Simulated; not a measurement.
Reaction (redistribution): `F[SiH2]N[SiH2]Cl` + `[CH3][Ge]([NH2])([OH])[Cl]` → `O[SiH2]N[SiH2]Cl` + `[CH3][Ge]([NH2])([F])[Cl]`

Isolated molecules relaxed with PBE0-D4/def2-TZVP; ΔE leaves out vibrations. CBS: MP2 limit from def2 TZ/QZ plus the TZ coupled-cluster correction, frozen cores. For Ge outer-core shells are correlated without core-valence functions, which leaves a few kJ/mol of doubt a bond. Scalar relativity is left out up to krypton. One conformer a species, not always the lowest.

| species | CCSD(T)/CBS(def2) energy (Eh) |
| --- | --- |
| `F[SiH2]N[SiH2]Cl` | -1195.61677 |
| `[CH3][Ge]([NH2])([OH])[Cl]` | -2707.54308 |
| `O[SiH2]N[SiH2]Cl` | -1171.58398 |
| `[CH3][Ge]([NH2])([F])[Cl]` | -2731.56957 |

(1) Work out ΔE.

Largest T1 diagnostic among the species: 0.011.

## Answers

(1) ΔE = (-1171.58398) + (-2731.56957) − (-1195.61677) − (-2707.54308) = 0.00630 Eh = +16.5 kJ/mol.

Wall times of runs on species here: PBE0-D4/def2-TZVP vibrational analysis (2 runs), 1.9 to 5 min each. They ran on 4 threads (processor not recorded). Development build of the program.
